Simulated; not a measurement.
Values are calculated unless marked as measured or tabulated.
Species: F. Configuration: [He] 2s2 2p5.

Level of theory: scalar-relativistic Kohn-Sham, PBEsol, spin-polarised, spherical densities, finite nucleus; open shells are filled with parallel spins first; Fermi nuclear charge, rms radius 2.8976 fm (a radial shooting solver on a logarithmic mesh with Libxc functionals).

Energy parts (eV):
total: -2706.527
kinetic: 2703.273
electron-nucleus: -6490.342
Hartree: 1350.515
exchange-correlation: -269.973

Orbitals (lengths in bohr, moments of r in powers of bohr; r(90%) holds 90 % of the orbital's charge):
| orbital | occ. | eigenvalue (eV) | <1/r> | r(90%) | <r^2> |
|---|---|---|---|---|---|
| 1s up | 1 | -661.4263 | 8.611 | 0.317 | 0.04219 |
| 1s down | 1 | -660.6809 | 8.618 | 0.316 | 0.04209 |
| 2s up | 1 | -30.4861 | 1.464 | 1.61 | 1.221 |
| 2s down | 1 | -28.7948 | 1.448 | 1.63 | 1.252 |
| 2p up | 3 | -11.7997 | 1.284 | 1.91 | 1.580 |
| 2p down | 2 | -10.1575 | 1.254 | 2.00 | 1.711 |

The highest occupied level is 2p down at -10.157 eV. The density falls to 0.001 e/bohr^3 at r = 3.12 bohr. Spin moment in Bohr magnetons: 1. For comparison, the ionisation energy in NIST's Atomic Spectra Database is 17.423 eV (measured). In exact Kohn-Sham theory the highest level is minus the ionisation energy, but local and semilocal functionals leave it too shallow, through self-interaction and a potential that decays too fast; potentials with the right tail come closer.

The run behind this took 0.06 s on one thread (processor not recorded).
